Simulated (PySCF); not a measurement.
Match the calculated data to a structure.

All candidates are C4H13FOSi3.

- 13C NMR: chemical shifts (computed TMS as zero) by class: 157.6 (1 C), 129.6 (1 C), 89.7 (1 C), 55.6 (1 C) ppm [GIAO PBE0/pcSseg-1]
- Rotational structure: rotational constants A, B, C: 1.450, 0.390, 0.364 GHz [GFN2-xTB]
- NMR, other nuclei: isotropic shieldings of nuclei other than C and H, by class: 354 (1 O), 417 (1 F), 387 (1 Si), 392 (1 Si), 424 (1 Si) ppm [GIAO PBE0/pcSseg-1]
- Dipole: 1.81 D [PBE0/pcSseg-1]
- 1H NMR: chemical shifts (computed TMS as zero) by class: 6.84 (1 H), 6.38 (1 H), 5.55 (1 H), 5.20 (1 H), 4.89 (3 H), 4.68 (1 H), 4.41 (1 H), 3.99 (3 H), 3.67 (1 H) ppm [GIAO PBE0/pcSseg-1]

Gas-phase values; electronic properties from PySCF, density fitting. Levels stand in brackets. The structure is a single GFN2-xTB conformer in the gas phase; no vibrational or solvent corrections. NMR values are class means; diastereotopic atoms form classes of their own.

Question: Which candidate is it?
A. `C=C(F)[SiH2]O[SiH2][SiH](C)C`
B. `CO[SiH2]/C(=C\F)[SiH2][SiH2]C`
C. `FC/C=C/[SiH2][C@H]([SiH3])O[SiH3]`

Answer: C. It is `FC/C=C/[SiH2][C@H]([SiH3])O[SiH3]`. Numbering: `[F:1][CH2:2]/[CH:3]=[CH:4]/[SiH2:5][C@H:6]([SiH3:7])[O:8][SiH3:9]`. Its formula, C4H13FOSi3, gives 1 degree of unsaturation: 0 rings and 1 π bond in the structure found. 4 carbons fall into 4 classes; from least to most shielded: alkene CH carbon [C3] (157.6 ppm), alkene CH carbon [C4] (129.6 ppm), sp3 C–F carbon [C2] (89.7 ppm), sp3 carbon bound to oxygen [C6] (55.6 ppm). Hydrogen classes from least to most shielded: 1 H on an alkene CH carbon, C3 (6.84 ppm), 1 H on an alkene CH carbon, C4 (6.38 ppm), 1 H on an sp3 C–F carbon, C2 (5.55 ppm), 1 H on an sp3 C–F carbon, C2 (5.20 ppm), 3 H on an oxygen-bound silicon, Si9 (4.89 ppm), 1 H on an SiH2 silicon, Si5 (4.68 ppm), 1 H on an SiH2 silicon, Si5 (4.41 ppm), 3 H on an SiH3 silicon, Si7 (3.99 ppm), 1 H on an sp3 carbon bound to oxygen, C6 (3.67 ppm). The other shieldings belong to: 354 ppm, silyl ether oxygen [O8]; 417 ppm, alkyl fluorine [F1]; 387 ppm, oxygen-bound silicon [Si9]; 392 ppm, SiH2 silicon [Si5]; 424 ppm, SiH3 silicon [Si7]. The optimised geometry has point group C1 and is an asymmetric top.

The others, at the same levels:
- `CO[SiH2]/C(=C\F)[SiH2][SiH2]C` fails: its computed 13C shifts are 169.5 (1 C), 107.6 (1 C), 53.7 (1 C), -9.7 (1 C) ppm, 1H shifts are 7.20 (1 H), 5.13 (2 H), 4.25 (2 H), 3.98 (2 H), 3.75 (3 H), 0.33 (3 H) ppm and rotational constant A is 1.147 GHz (against 1.450 GHz).
- `C=C(F)[SiH2]O[SiH2][SiH](C)C` fails: it has 3 carbon classes against 4; its computed 13C shifts are 180.4 (1 C), 114.8 (1 C), -5.6 (2 C) ppm, 1H shifts are 5.90 (1 H), 5.67 (2 H), 5.36 (1 H), 5.16 (2 H), 4.56 (1 H), 0.19 (6 H) ppm and rotational constant A is 2.065 GHz (against 1.450 GHz).

Each candidate is one conformer, not necessarily the lowest. Dipoles, sizes and rotational constants follow the conformer. The torsions of the flexible species, by atom-mapped SMILES:
- `[F:1][CH2:2]/[CH:3]=[CH:4]/[SiH2:5][C@H:6]([SiH3:7])[O:8][SiH3:9]`: F1–C2–C3–C4 -145°, C3–C4–Si5–C6 -127°, C4–Si5–C6–Si7 59°, Si5–C6–O8–Si9 -122°
- `[CH3:1][O:2][SiH2:3]/[C:4](=[CH:5]\[F:6])[SiH2:7][SiH2:8][CH3:9]`: C1–O2–Si3–C4 -61°, O2–Si3–C4–C5 75°, Si3–C4–Si7–Si8 63°, C4–Si7–Si8–C9 17°
- `[CH2:1]=[C:2]([F:3])[SiH2:4][O:5][SiH2:6][SiH:7]([CH3:8])[CH3:9]`: C1–C2–Si4–O5 0°, O5–Si6–Si7–C8 73°

Time and hardware: 3 timed runs behind this (PBE0/pcSseg-1 NMR shielding; inputs of 22 atoms) took 76 s to 2.2 min of wall time each, on one thread of various Arm Neoverse and Intel Xeon processors. The hosts were shared, so the times are rough.
